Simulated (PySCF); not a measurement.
Q: What does the PBE0-D3(BJ)/def2-SVP structure of Ag(CO)3, `[O+]#[C-]->[Ag](<-[C-]#[O+])<-[C-]#[O+]` [radical] look like in three dimensions? (Doublet state.)

A: 
```
atom  x, y, z in Å
Ag1   -0.022   -0.017    0.005
C2     2.039    0.026   -0.130
O3     3.175    0.054   -0.215
C4    -1.032    1.785    0.088
O5    -1.572    2.788    0.122
C6    -1.025   -1.816    0.057
O7    -1.564   -2.820    0.073
```

Orientation and origin are arbitrary. Atoms count from 1 in this order. The 7 heavy atoms lie in one plane (0.005 Å rms). Ag1 (silver bonded to 3 C) is planar (angles 121.5°, 120.4° and 118.2°, sum 360.0°, 0.00 Å off the plane of its three neighbours). All 3 C–O bonds measure 1.139 to 1.140 Å.

Bonds between heavy atoms (Å): Ag1–C2 2.066, Ag1–C4 2.067, Ag1–C6 2.060, C2–O3 1.139, C4–O5 1.139, C6–O7 1.140.

Theory: PySCF, PBE0-D3(BJ)/def2-SVP geometry optimisation, gas phase, def2 core potentials past Kr.

Stationary, but not proved a minimum. ⟨S²⟩ = 0.752 (exact for a doublet: 0.75).

Caution for open-shell metal species: one SCF solution and one stationary point were followed, and a lower state or a bent or distorted shape isn't ruled out.

The PBE0-D3(BJ)/def2-SVP geometry optimisation behind this (7 atoms in its input) needed 1.8 min (wall time) on one thread (processor not recorded).
